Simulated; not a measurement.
Problem. Th26+, 64 electrons, occupied as [Kr] 4d10 4f14 5s2 5p2. Method: scalar-relativistic Kohn-Sham, PBEsol, spin-polarised, spherical densities, finite nucleus; open shells are filled with parallel spins first (spin-orbit coupling, left out, can overturn this in heavy ions); Fermi nuclear charge, rms radius 5.7848 fm; computed with a radial shooting solver on a logarithmic mesh with Libxc functionals. Some entries of the table are withheld. Estimate them.

orbital  occ.  eigenvalue (eV)  r(max) (bohr)
1s up       1        -110561.3       0.008456
1s down     1        -110560.7       0.008456
2s up       1        -21055.46        0.04997
2s down     1        -21055.11        0.04997
2p up       3        -17747.12        0.04242
2p down     3        -17746.61        0.04243
3s up       1        -5767.536         0.1412
3s down     1        -5767.132         0.1412
3p up       3        -4842.611         0.1433
3p down     3        -4842.163         0.1433
3d up       5        -4011.786         0.1169
3d down     5        -4011.353         0.1169
4s up       1        -1924.791         0.3140
4s down     1        -1924.076         0.3140
4p up       3        -1619.723         0.3341
4p down     3        -1618.922         0.3341
4d up       5        -1303.398            (1)
4d down     5        -1302.457            (2)
4f up       7        -965.6108         0.2919
4f down     7        -964.5696         0.2918
5s up       1        -870.5175         0.6347
5s down     1        -865.4618         0.6331
5p up       2              (3)         0.6893
5p down     0              (4)         0.6879

Solution. 
(1) 4d up r(max) (bohr): 0.3366
(2) 4d down r(max) (bohr): 0.3365
(3) 5p up eigenvalue (eV): -762.6398
(4) 5p down eigenvalue (eV): -757.2236

The calculation behind this took 0.23 s of wall time on one thread (processor not recorded).
